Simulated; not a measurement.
Reactions of ClGaH₂OS (`[OH][Ga]([SH])[Cl]`).

Computed with an electronic-structure code on PBE0-D4/def2-TZVP structures; ΔE is electronic, products minus reactants. CCSD(T)/CBS adds triple-zeta CCSD(T) − MP2 to the extrapolated MP2 energy (def2 sets, frozen cores). This one scheme is used for every species. DFT in def2-TZVPP. No spin–orbit coupling; open shells (•) take unrestricted orbitals. Elements past krypton have def2 core potentials. For Br, Ga, Hf outer-core shells are correlated without core-valence functions, which leaves a few kJ/mol of doubt a bond. Scalar relativity is left out up to krypton. One conformer a species, not always the lowest.

```tsv
reaction	r2SCAN-D4 (kJ/mol)	CCSD/CBS(def2) (kJ/mol)
`[OH][Ga]([SH])[Cl]` + H–F → `[OH][Ga]([F])[SH]` + HCl	31	37
`[OH][Ga]([SH])[Cl]` → `[OH][Ga][Cl]`• + `[SH]`•	352	365
`[OH][Ga]([SH])[Cl]` → `[SH][Ga][Cl]`• + `[OH]`•	427	449
`[OH][Ga]([SH])[Cl]` + `BCC(C)C` → `C[CH](C)[Ga]([OH])[SH]` + `BCCl`	167	163
`[OH][Ga]([SH])[Cl]` + H₂O → `[OH][Ga]([OH])[Cl]` + H₂S	38	38
`[OH][Ga]([SH])[Cl]` + CH₃OH → `C[O][Ga]([OH])[Cl]` + H₂S	42	39
`[OH][Ga]([SH])[Cl]` + `[OH][Hf]([F])([F])[Br]` → `[OH][Ga]([Cl])[Br]` + `[OH][Hf]([F])([F])[SH]`	41	42
`[OH][Ga]([SH])[Cl]` + H₂S → `[OH][Ga]([SH])[SH]` + HCl	31	30
`[OH][Ga]([SH])[Cl]` + HCl → `[SH][Ga]([Cl])[Cl]` + H₂O	-56	-58
`[OH][Ga]([SH])[Cl]` + HBr → `[OH][Ga]([Cl])[Br]` + H₂S	-30	-32
```

(1) Give the CCSD(T)/CBS values in the same order. (An estimate is asked.)

Largest T1 diagnostic: 0.016, for `[OH][Hf]([F])([F])[SH]`.

Answers

(1) The program gave: 37, 374, 459, 160, 39, 39, 42, 28, -57, -31 kJ/mol.

Wall-clock times of runs on species here (2 to 16 atoms): PBE0-D4/def2-TZVPP single point (22 runs), 0.15 to 9.5 s each on 2 to 4 threads, plus one NVIDIA H100 GPU for one of the runs; PBE0-D4/def2-TZVP vibrational analysis (18 runs), 0.8 s to 4.3 min each on 2 to 4 threads. They ran on various AMD EPYC and Arm Neoverse processors (where recorded). Some hosts and some GPUs were shared, and the program was a development build.
